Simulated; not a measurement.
Values are calculated unless marked as measured or tabulated.
Problem. All-electron atom: Pu3+ in [Hg] 5f5 6p5.75 6d0.25 (fractional occupations, a model configuration). Level of theory: Dirac Kohn-Sham, B86b exchange with PBE correlation, spin-unpolarised, spherical densities, finite nucleus; open shells fill j = l - 1/2 first; Fermi nuclear charge, rms radius 5.8948 fm (a radial shooting solver on a logarithmic mesh with Libxc functionals).

Spin-orbit splittings of the eigenvalues, e(l+1/2) - e(l-1/2), with zeta = 2 splitting/(2l+1) and mean radii in bohr:

shell  occ.  splitting (eV)  zeta (eV)  <r> j=l-1/2  <r> j=l+1/2
2p        6            4261       2841      0.04413      0.05463
3p        6           987.4      658.3       0.1336       0.1525
3d       10           198.0      79.19       0.1313       0.1369
4p        6           260.2      173.5       0.3070       0.3439
4d       10           47.55      19.02       0.3398       0.3507
4f       14           12.62      3.606       0.3379       0.3433
5p        6           63.16      42.11       0.6640       0.7432
5d       10           9.419      3.768       0.8268       0.8546
5f        5           1.133     0.3237        1.280        1.313
6p     5.75           10.62      7.078        1.555        1.775
6d     0.25               ?          ?        2.417        2.505

Estimate the 6d splitting.

Solution. 0.9160 eV (zeta = 0.3664 eV).

Time and hardware: the calculation behind this took 0.19 s of wall time on one thread (processor not recorded).
